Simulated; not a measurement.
`[CH3][GeH2][SiH2]N` + HI → `[CH3][GeH2][I]` + `N[SiH3]` at 700 K and 1 bar (cleavage of the Ge–Si bond).

Calculated with an electronic-structure code (gas phase, PBE0-D4/def2-TZVP geometries, no zero-point term in ΔE). CCSD(T)/CBS adds triple-zeta CCSD(T) − MP2 to the extrapolated MP2 energy (def2 sets, frozen cores). This one scheme is used for every species. def2 core potentials past Kr. For Ge, I outer-core shells are correlated without core-valence functions, which leaves a few kJ/mol of doubt a bond. Scalar relativity is left out up to krypton. Each species was taken in one conformer, which may not be the lowest.

| species | CCSD(T)/CBS energy (Eh) | H − E (kJ/mol) | S (J/(mol·K)) |
| --- | --- | --- | --- |
| `[CH3][GeH2][SiH2]N` | -2463.39249 | 345.7 | 528.2 |
| HI | -298.03592 | 34.6 | 231.7 |
| `[CH3][GeH2][I]` | -2414.65603 | 199.6 | 421.3 |
| `N[SiH3]` | -346.80422 | 180.7 | 336.3 |

H − E and S are ideal-gas, rigid-rotor, harmonic terms from PBE0-D4/def2-TZVP, for one conformer and one mirror image of each species. 1 Eh = 2625.50 kJ/mol, R = 8.31446 J/(mol·K).

Question: By hand: ΔE, ΔH, ΔS and ΔG.

Answer: ΔE = (-2414.65603) + (-346.80422) − (-2463.39249) − (-298.03592) = -0.03184 Eh = -83.6 kJ/mol. Δ(H − E) = 199.6 + 180.7 − 345.7 − 34.6 = 0.0, so ΔH = -83.6 kJ/mol. ΔS = 421.3 + 336.3 − 528.2 − 231.7 = -2.3 J/(mol·K). ΔG = -83.6 − 700 × (-2.3)/1000 = -82.0 kJ/mol.

Question: By hand: the equilibrium constant, and the temperature at which ΔG would vanish if ΔH and ΔS stayed fixed.

Answer: log₁₀ K = −ΔG/(RT ln 10) = 6.1. ΔG = 0 at ΔH/ΔS = 36348 K, far beyond where these terms or the molecules hold.

The number of gas molecules stays the same, so ΔS is small and ΔH decides. A doubt of 5 kJ/mol in ΔE shifts log₁₀ K by 0.4 here. Other conformers and mirror images would add mixing entropy, several J/(mol·K) or more a flexible species. Modes under 60 cm⁻¹, often nearly free rotors, make the harmonic entropy too high. These are equilibria of isolated gas molecules and say nothing of rates. Largest T1 diagnostic: 0.011 (customary marks: 0.02 for closed shells, 0.045 for open ones).

Wall-clock times of runs on species here (2 to 13 atoms): PBE0-D4/def2-TZVP relaxation (4 runs), 2 to 37 s each; PBE0-D4/def2-TZVP vibrational analysis (4 runs), 3.6 s to 3.4 min each. They ran on 2 to 4 threads of various Arm Neoverse and Intel Xeon processors (where recorded). Some hosts were shared, so the times are rough. The program was a development build.
